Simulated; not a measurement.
A geometry optimisation was started from the structure below. GaO4, start arrangement: square pyramid, atoms in the order O-O-Ga-O-O.

```xyz
5

O      1.1127     0.0000    -0.2234
O      0.0000     1.1127    -0.2234
Ga    -1.1127     0.0000    -0.2234
O      0.0000    -1.1127    -0.2234
O      0.0000     0.0000     0.8938
```
Charge 0, spin multiplicity 2.

Level of theory: PBE-D3(BJ)/def2-TZVP, unrestricted.

After 17 energy evaluations the energy has fallen by 356.8 kcal/mol and the atoms rearrange to a network that is planar, 5 bonds (1 Ga with 3 neighbours, 1 O with 1 neighbour, 3 O with 2 neighbours), SMILES [O][Ga]1[O]O[O]1. Against the start: No longer counted as bonds: O1–Ga3 (2.23 → 2.43 Å), O1–O5 (1.58 → 4.12 Å), O2–O5 (1.58 → 3.48 Å), O4–O5 (1.58 → 3.48 Å). The end point (C2v): minimum.

Final geometry:
Bond lengths (Å): O1–O2 1.380, O1–O4 1.380, O2–Ga3 1.955, Ga3–O4 1.955, Ga3–O5 1.689; angles (°): O2–O1–O4 106.8, O1–O2–Ga3 92.1, O2–Ga3–O4 69.0, O2–Ga3–O5 145.5, O4–Ga3–O5 145.5, O1–O4–Ga3 92.1.

At the end point <S²> = 0.76. The multiplicity was held at 2; other spin states were not compared, and one may lie lower. Bonds are judged by distance (1.2 times the sum of covalent radii, 1.32 for bridging hydrogen, 1.5 where pieces are held stiffly; atoms across a flat four-ring of two O, N, S or halogen bridges, and doubly bridged s-block atoms, are not joined).
